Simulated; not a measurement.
Reactions of C6H10 (`CCC#CCC`).

Computed with an electronic-structure code on PBE0-D4/def2-TZVP structures; ΔE is electronic, products minus reactants. CCSD(T)/CBS adds triple-zeta CCSD(T) − MP2 to the extrapolated MP2 energy (def2 sets, frozen cores). This one scheme is used for every species. DFT in def2-TZVPP. def2 core potentials past Kr. For In, K, Sb, Se, Ti outer-core shells are correlated without core-valence functions, which leaves a few kJ/mol of doubt a bond. Scalar relativity is left out up to krypton. Each species was taken in one conformer, which may not be the lowest.

| reaction | ωB97X-V (eV) | CCSD/CBS(def2) (eV) | PBE0-D4 (eV) | ωB97M-V (eV) | CCSD(T)/CBS(def2) (eV) |
| --- | --- | --- | --- | --- | --- |
| `CCC#CCC` + `[Cl][InH][SeH]` → `C[Se][InH][Cl]` + `CC#CCC` | 0.07 | 0.06 | 0.05 | 0.06 | 0.04 |
| `CCC#CCC` + `[OH][SbH][SiH3]` → `CC[O][SbH][SiH3]` + `C#CCC` | 0.59 | 0.60 | 0.66 | 0.60 | 0.59 |
| `CCC#CCC` + `CCC` → `CCC#CCCC` + `CC` | -0.02 | -0.01 | -0.02 | -0.02 | -0.02 |
| `CCC#CCC` + `CCSC` → `CCCCSC` + `C#CCC` | 0.20 | 0.17 | 0.24 | 0.18 | 0.16 |
| `CCC#CCC` + CH₃NH₂ → `CCNC` + `C#CCC` | 0.38 | 0.38 | 0.43 | 0.38 | 0.38 |
| `CCC#CCC` + `C=C1N[SiH2]1` → `C=C1[SiH2]N1C` + `CC#CCC` | 0.13 | 0.17 | 0.11 | 0.15 | 0.16 |
| `CCC#CCC` + `[SH][K]` → `C[S][K]` + `CC#CCC` | 0.41 | 0.44 | 0.39 | 0.41 | 0.43 |
| `CCC#CCC` + `C=C[SiH3]` → `C=C([SiH3])CC` + `C#CCC` | 0.13 | 0.11 | 0.14 | 0.11 | 0.09 |
| `CCC#CCC` + `[OH][Ti]([SH])([Cl])[Cl]` → `C[O][Ti]([SH])([Cl])[Cl]` + `CC#CCC` | 0.28 | 0.32 | 0.29 | 0.32 | 0.30 |

Largest T1 diagnostic: 0.026, for `[OH][Ti]([SH])([Cl])[Cl]`, so its coupled-cluster energy is less sure.

Wall-clock times of runs on species here (3 to 19 atoms): PBE0-D4/def2-TZVPP single point (22 runs), 0.65 to 6 s each on 2 to 4 threads, plus one NVIDIA H100 GPU for 5 of the runs; PBE0-D4/def2-TZVP vibrational analysis (18 runs), 9.5 s to 3.6 min each on 2 to 4 threads, plus one NVIDIA H100 GPU for one of the runs. They ran on various AMD EPYC, Arm Neoverse and Intel Xeon processors (where recorded). Some hosts and some GPUs were shared, and the program was a development build.
